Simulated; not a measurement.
Question: These are the eigenvalues of the occupied orbitals of an atom or ion with whole-number occupations (hartree). All-electron calculation, non-relativistic Kohn-Sham, TPSS, spin-polarised, spherical densities, point nucleus; meta-GGA in the generalised Kohn-Sham scheme. Program: a radial shooting solver on a logarithmic mesh with Libxc functionals.

orbital  eigenvalue
1s down   -4680.038
1s up     -4680.038
2s up     -838.8874
2s down   -838.8849
2p up     -814.8201
2p down   -814.8187
3s up     -227.0817
3s down   -227.0330
3p up     -215.0596
3p down   -215.0151
3d up     -192.6724
3d down   -192.6394
4s up     -68.16626
4s down   -68.15488
4p up     -62.38738
4p down   -62.37325
4d up     -51.58738
4d down   -51.56631
4f up     -36.50579
4f down   -36.46698
5s up     -22.68733
5s down   -22.54469
5p up     -20.23101
5p down   -20.08381
5d up     -15.80410
5d down   -15.65033
5f up     -10.21622
6s up      -9.41321
6s down    -9.35169
6p up      -8.46145
6p down    -8.40945

Which element is it, and in what charge state? The configuration may be excited. Open shells, if any, are filled with parallel spins first.

Answer: Z = 103, lawrencium, charge +13: Lr13+ in [Rn] 5f4. The list shows which subshells hold electrons but not how many an open one holds; the 1s level, -4680 hartree, gives Z - s = 96.7 by -(Z - s)^2/2, which with screening narrows Z to a few neighbours, and the depths of the outer levels then fix element, charge and occupations together.

The run behind this needed 0.28 s on one thread (processor not recorded).
